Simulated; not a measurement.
The numbers below are computed, except where a source is named.
Species: Zr+. Configuration: [Kr] 4d1.75 5s1 5p0.25 (fractional occupations, a model configuration). Level of theory: Dirac Kohn-Sham, LDA (Slater exchange, VWN5 correlation), spin-unpolarised, spherical densities, point nucleus; open shells fill j = l - 1/2 first (a radial shooting solver on a logarithmic mesh with Libxc functionals).

Normalised radial functions P(r) = r R(r) (large component), r in bohr:

```
   r/bohr * 3d5/2, o 4d3/2 (the largest magnitude, 1.49, reaches the edge; | marks zero, & curves that meet)
 0.004065                             &
 0.005466                             &
 0.007349                             &
  0.00988                             &
  0.01328                             &
  0.01786                             &
  0.02401                             &
  0.03203                             o*
  0.04306                             o*
  0.05789                             |o*
  0.07783                             |o  *
   0.1046                             | o     *
   0.1407                             |  o         *
   0.1891                             |    o             *
   0.2523                             |     o                 *
   0.3392                             |     o                    *
    0.456                             |  o                     *
   0.6131                            o|                  *
   0.8243                       o     |          *
    1.108                  o          |    *
     1.49                o            |*
    1.987                 o           *
    2.672                    o        *
    3.592                       o     *
     4.83                          o  *
    6.493                            o*
     8.73                             &
    11.74                             &
```

3d5/2: eigenvalue -181.61 eV, 0 radial nodes, <r> = 0.454 bohr, 90 % of the charge inside 0.731 bohr. 4d3/2: eigenvalue -10.969 eV, 1 radial node at r = 0.578 bohr, <r> = 2.09 bohr, 90 % of the charge inside 3.36 bohr.

Cost: the calculation behind this took 0.19 s on one thread (processor not recorded).
